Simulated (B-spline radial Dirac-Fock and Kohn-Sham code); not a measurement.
## X-ray form factors of radium in several charge states

Model: Dirac-Fock orbitals of the configuration average with a finite nucleus. Program: a radial atomic solver.

Configurations: Ra⁶¹⁺ [Ar] 3d9; Ra⁶³⁺ [Ar] 3d7; Ra⁶⁵⁺ [Ar] 3d5; Ra⁶⁷⁺ [Ar] 3d3; Ra⁷²⁺ [Ne] 3s2 3p4. The first column is f₀ of Ra⁶¹⁺, the others are differences from it.

```csv
s (Å⁻¹),Ra⁶¹⁺,Δ Ra⁶³⁺,Δ Ra⁶⁵⁺,Δ Ra⁶⁷⁺,Δ Ra⁷²⁺
0,27.000,-2.000,-4.000,-6.000,-11.000
0.05,26.992,-1.999,-3.998,-5.997,-10.995
0.1,26.966,-1.996,-3.992,-5.989,-10.980
0.15,26.924,-1.991,-3.983,-5.974,-10.954
0.2,26.865,-1.984,-3.969,-5.955,-10.919
0.25,26.790,-1.975,-3.952,-5.929,-10.873
0.3,26.698,-1.964,-3.931,-5.898,-10.818
0.35,26.590,-1.952,-3.906,-5.862,-10.753
0.4,26.466,-1.937,-3.878,-5.821,-10.678
0.45,26.327,-1.921,-3.846,-5.774,-10.594
0.5,26.173,-1.903,-3.810,-5.722,-10.501
0.6,25.819,-1.862,-3.730,-5.604,-10.289
0.7,25.410,-1.814,-3.637,-5.468,-10.044
0.8,24.949,-1.761,-3.533,-5.315,-9.768
0.9,24.441,-1.703,-3.418,-5.147,-9.465
1,23.889,-1.639,-3.295,-4.965,-9.136
1.1,23.300,-1.573,-3.163,-4.772,-8.787
1.2,22.677,-1.502,-3.026,-4.569,-8.419
1.4,21.354,-1.355,-2.736,-4.141,-7.643
1.6,19.963,-1.203,-2.435,-3.697,-6.834
```

Values without a named source are computed, but for edge energies of neutral atoms, which are taken from tables.
